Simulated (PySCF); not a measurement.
Bonds: Zn1-C2 1.940 Å, Zn1-S6 2.188 Å, S6-C7 1.830 Å. C2 carries H3, H4, H5; C7 carries H8, H9, H10.

Geometry: PBE0-D3(BJ)/def2-SVP; GIAO absolute shieldings from PySCF 2.14, gas phase, non-relativistic, averaged over equivalent atoms.

At B3LYP/pcSseg-1 (pcSseg-2 on Zn) (161 basis functions, 12 s wall time on 1 thread of an Intel Xeon 6975P-C, shared host):
```tsv
atoms	σ (ppm)
Zn1	1507.4
C7	169.1
C2	190.8
H8/H9/H10	29.41
H3/H4/H5	31.40
S6	644.4
```

Q: Estimate the result of repeating the calculation with PBE/pcSseg-1 (pcSseg-2 on Zn).

A: 
```json
{"atoms": "Zn1", "σ at PBE/pcSseg-1 (pcSseg-2 on Zn)": "1464.1", "change": "-43.3"}
{"atoms": "C7", "σ at PBE/pcSseg-1 (pcSseg-2 on Zn)": "169.8", "change": "+0.7"}
{"atoms": "C2", "σ at PBE/pcSseg-1 (pcSseg-2 on Zn)": "189.8", "change": "-1.0"}
{"atoms": "H8/H9/H10", "σ at PBE/pcSseg-1 (pcSseg-2 on Zn)": "29.19", "change": "-0.22"}
{"atoms": "H3/H4/H5", "σ at PBE/pcSseg-1 (pcSseg-2 on Zn)": "31.14", "change": "-0.26"}
{"atoms": "S6", "σ at PBE/pcSseg-1 (pcSseg-2 on Zn)": "631.6", "change": "-12.8"}
```

The largest change is at Zn1 (Zn bonded to C, S). Cost: 161 basis functions, 16 s wall time on 1 thread of an Intel Xeon 6975P-C, shared host.
